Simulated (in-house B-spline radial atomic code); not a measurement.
Fr. Computed with a B-spline radial atomic code. Model: non-relativistic spherical atom: semilocal Troullier-Martins pseudo-atom, one channel per l, against all electrons, high spin, G0W0 and RPA with empty states to l = 8, local potential for every l without a channel, a model core (radius 0 = none) keeps its share of the functional.

The core holds an angular momentum without a channel of its own, so the local potential lets valence electrons into it.

Without relativity these are model numbers for so heavy an element.

What the tables leave out is listed at the end.

The pseudopotential gives back the lowest level of each angular momentum of its own functional in the configuration it was made in; a second state of the same l is only approximately right. Exact exchange, RPA and GW see the smooth pseudo-orbitals and miss the exchange with the core, for which the functional's share stands in. The column with an uncorrelated core keeps all orbitals and exact exchange, and so separates missing core correlation from pseudisation. Only the three outermost levels and the lowest empty one were computed. RPA here is direct RPA, with no exchange kernel, and its energies carry an (l + 1/2)⁻⁴ tail. A hybrid on a potential with a model core restores only its own semilocal share of the core's exchange.

Command:
```bash
python run_psgw.py task.json out
```
Settings (lengths in bohr, energies in hartree):
```
Z                      87
electrons              87
configuration          [Rn] 7s1
generated_in           [Rn] 7s1
functional             pbe,pbe
core_shells            12
radius_factor          1
core_correction        True
ion_configuration      [Xe] 4f14 5d10 6s2 6p6
```

Time taken, with all properties: 89 s on 1 thread of Intel(R) Xeon(R) Platinum 8259CL CPU @ 2.50GHz (Skylake/Cascade Lake), on a shared host.

Given: made with PBE; model core radius 0.769 bohr; local radius 1.069 bohr; mean-field start PBE0.

Valence shells of the generating configuration: 5d, 6s, 6p, 7s.

Channel: s 1.781, p 2.002, d 0.904 (radii in bohr).

Computed: largest level miss in the spin-unpolarised generating configuration 0.018 eV; valence RPA correlation energy all-electron orbitals -1.0052 hartree; valence RPA correlation energy pseudo -1.3923 hartree; all-electron RPA polarisability, core included 243 bohr³; pseudo-atom RPA polarisability 241.35 bohr³; ionisation by mean-field pseudo minus all 0.018 eV; ionisation by RPA pseudo minus all 0.029 eV.

```
          level  occupied  mean-field all-electron (eV)  mean-field pseudo minus all (eV)  G0W0 all-electron (eV)  G0W0 uncorrelated core minus all (eV)  G0W0 pseudo minus all (eV)  exchange self-energy all-electron (eV)  exchange self-energy pseudo (eV)
          7s up         1                       -2.4733                            -0.015                 -3.8426                                  0.009                      -0.052                                 -4.8108                           -4.6786
7s down (empty)         0                       -1.0004                            -0.008                -0.47448                                   0.01                      -0.042                                -0.87719                          -0.72543
```

Q: What is the ionisation by RPA all-electron?

A: 3.8962 eV.

Q: What is the ionisation by mean-field all-electron?

A: 3.5995 eV.

Among the listed levels the largest G0W0 shift of the pseudo-atom is -0.05 eV, for 7s up on the PBE0 start, while leaving the core uncorrelated moves that level by +0.01 eV. The rest, -0.06 eV, comes from pseudisation and the lost core exchange. Not in the tables (levels of low weight, unsolved or above zero; the highest and the empty levels are kept at any weight): on PBE, a start not tabulated, the G0W0 levels 7s up (pseudo minus all -0.06 eV, weights 0.55 and 0.58), 6p down (pseudo minus all -0.93 eV, weights 0.18 and 0.13), 6p up (pseudo minus all -0.58 eV, weights 0.16 and 0.12), 7s down (pseudo minus all -0.07 eV, weights 0.67 and 0.66); on PBE0 the G0W0 levels 6p down (pseudo minus all -0.20 eV, weights 0.06 and 0.05), 6p up (pseudo minus all -0.80 eV, weights 0.06 and 0.41); no Hartree-Fock pseudo-atom is run with a model core.
